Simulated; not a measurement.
Reactions of CH$_{6}$BFOSSi (`C[Si](O)(S)BF`).

Computed with an electronic-structure code on PBE0-D4/def2-TZVP structures; ΔE is electronic, products minus reactants. CCSD(T)/CBS is the MP2 limit (def2-TZVPP, def2-QZVPP) plus CCSD(T) − MP2 in def2-TZVPP, frozen cores. This one scheme is used for every species. DFT in def2-TZVPP. B3LYP here is the variant with VWN-RPA as its local correlation; programs differ in this. Each species was taken in one conformer, which may not be the lowest. Close contacts that the SMILES don't draw, and that count in the energies: S···Al 2.50 Å in `C[Si](O)([AlH2])S`.

| reaction | CCSD(T)/CBS(def2) (kcal/mol) |
| --- | --- |
| `C[Si](O)(S)BF` + `OCF` → `FBOCF` + `C[SiH](O)S` | -41.3 |
| `C[Si](O)(S)BF` + `C[NH][AlH2]` → `CNBF` + `C[Si](O)([AlH2])S` | ? |
| `C[Si](O)(S)BF` → `C[Si]O` + `FBS` | ? |
| `C[Si](O)(S)BF` + `[AlH3]` → `C[Si](O)([AlH2])S` + `BF` | -8.9 |
| `C[Si](O)(S)BF` + ethanol → `CCOBF` + `C[SiH](O)S` | -45.3 |
| `C[Si](O)(S)BF` → `FCOB[SiH2]S` | 60.1 |

(1) Fill in the missing values. (An estimate is asked.)

Largest T1 diagnostic: 0.014, for `C[Si]O`.

Results:

(1) Computed: `C[Si](O)(S)BF` + `C[NH][AlH2]` → `CNBF` + `C[Si](O)([AlH2])S`: -18.8 kcal/mol; `C[Si](O)(S)BF` → `C[Si]O` + `FBS`: +34.4 kcal/mol.

Wall times of runs on species here (4 to 12 atoms): PBE0-D4/def2-TZVPP single point (14 runs), 0.3 to 4.8 s each on 2 to 4 threads, plus one NVIDIA H100 GPU for 2 of the runs; PBE0-D4/def2-TZVP vibrational analysis (12 runs), 2.1 s to 3.7 min each on 2 to 4 threads. They ran on various AMD EPYC and Arm Neoverse processors (where recorded). Some hosts and some GPUs were shared, and the program was a development build.
